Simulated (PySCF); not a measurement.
Assignment exercise: C5H5NO2Si

Mapped SMILES: `[CH:1]#[C:2]/[CH:3]=[C:4](/[C:5]#[N:6])[O:7][SiH2:8][OH:9]`; H(Xn) means a hydrogen on atom n.

[PySCF 2.14.0 with density-fitted response routines: σ from GIAO-PBE0/pcSseg-1; GFN2-xTB geometry; relativity neglected; no solvent model; rapidly exchanging positions averaged; a single conformation]

Shifts are taken against calculated references (same method and geometry level): 13C and 1H against TMS.

(1) Assign these signals to the numbered atoms. 13C{1H} NMR (computed): δ 143.8, 121.3, 106.4, 99.4, 82.1.

(2) Assign these signals to the numbered atoms. 1H NMR (500 MHz, computed): δ 5.64 (s, 2H), 5.62 (d, 1H), 3.08 (d, 1H), 1.27 (br s, 1H).

Answers

(1) 
143.8 → C4, alkene carbon bearing oxygen: an sp2 carbon further deshielded by the attached heteroatom
121.3 → C5, nitrile carbon: typical of a nitrile
106.4 → C3, β carbon of an enol-ether or enamine type C=C: the O or N lone pair pushes π density onto this β carbon and shields it
99.4 → C1, terminal alkyne carbon: sp carbons lie upfield of alkene carbons because the cylindrical π system leaves one tensor component strongly shielded
82.1 → C2, alkyne carbon: sp carbons lie upfield of alkene carbons because the cylindrical π system leaves one tensor component strongly shielded

(2) 
```tsv
δ (ppm)	atoms	environment	reason
5.64	H(Si8)	hydrogen on a silicon bonded to 2 O	–
5.62	H(C3)	hydrogen on a β carbon of an enol-ether or enamine type C=C	a vinylic proton, deshielded by the sp2 carbon and the C=C anisotropy
3.08	H(C1)	hydrogen on a terminal alkyne carbon	it lies on the axis of the triple bond, in its shielding cone
1.27	H(O9)	hydrogen on an oxygen bonded to Si	exchangeable; this is the value without hydrogen bonding to other molecules
```

H(Si8) and H(C3) lie closer than the usual error of such a calculation, so a measured spectrum could show them in the other order.

The OH or NH signal is concentration- and solvent-dependent in practice; the value given is the gas-phase one. Shifts are as computed. Against solution values, carbons near 30 ppm lie about +3 ppm off and those near 130 ppm about +5 ppm. Of 1211 compounds with measured shifts, 218 miss one by over three times the rms of a fit or turn the order of signals round; such compounds aren't used in these exercises. Multiplicities follow the n + 1 count of equivalent neighbours, as no J values were calculated; m marks all less simple cases, F and P coupling included.

The PBE0/pcSseg-1 NMR shielding run behind this (14 atoms in its input) took 26 s of wall time on one thread of Arm Neoverse V2, with a peak memory of 0.82 GiB. The host was shared with other jobs, which can slow a run.
